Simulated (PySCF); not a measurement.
Gas-phase equilibrium of 1 mol NF3, 73 mol H2O at 1800 K and 0.00133 bar, among 26 species (NH, O2, F2, N2, O, NO, F, HO2, HOF, H2O, H, FO, H2O2, O3, HF, H2, N2H2, NH2OH, N, N2O, NH3, F2O, NO2, NF3, NH2, OH). Only gases are allowed; each row takes one source of thermochemistry for all species, and Cantera finds the minimum.

Computed with PySCF and rigid-rotor harmonic-oscillator thermochemistry at 1 bar. The comparison is the NASA 1993 polynomial table, which mixes measured and estimated data. † marks an energy on the PBE0/def2-TZVP geometry and frequencies; other levels use their own. CCSD(T) freezes the core. 6-31G* has spherical d functions here. Open shells (unrestricted) among the columns below: O2 (multiplicity 3), O (multiplicity 3, electronic degeneracy 9), H (multiplicity 2), OH (multiplicity 2, electronic degeneracy 4); the rest are closed-shell singlets. Spin-orbit splitting is ignored; it lowers the true energy and changes the entropy of O, OH. CCSD(T) isn't extrapolated to the basis-set limit. The harmonic model lacks anharmonicity and excited electronic states, which grow with temperature; levels with a mode under 35 cm⁻¹ are left out. The table's entry may be an old estimate for OH (not checked at source).

Molecules larger than those listed are left out. Also missing: (HF)n, which can matter at low temperature or high pressure. Table species left out: FO2, HNO, HNO2, HNO3, H2F2, H3F3, H4F4, NF, NF2, NO3, N2H4.

Mole fractions:

```
thermochemistry        x H2O      x O     x H   x H2    x O2   x HF    x OH    x N2
-------------------  -------  -------  ------  -----  ------  -----  ------  ------
table                   0.92  0.00040  0.0010  0.011   0.014  0.039  0.0056  0.0065
CCSD(T)/def2-TZVPP†     0.91   0.0012  0.0016  0.017   0.016  0.039  0.0100  0.0065
HF/6-31G*            0.00072     0.42    0.28   0.28  1.3e-7  0.014  0.0056  0.0024
M06-2X/def2-TZVP†       0.90  0.00042  0.0021  0.026   0.021  0.039  0.0073  0.0064
PBE/def2-TZVP†          0.84   3.0e-5  0.0051  0.065   0.042  0.038  0.0030  0.0063
ωB97M-V/def2-TZVP†      0.89  0.00038  0.0021  0.028   0.022  0.039  0.0079  0.0064
ωB97X-V/def2-TZVP†      0.86  0.00028  0.0030  0.047   0.032  0.038  0.0077  0.0063
```
The most sensitive of these is O2: it spans a factor of 10^5.5 over these rows; at this temperature one factor of ten is RT ln 10 = 34 kJ/mol.
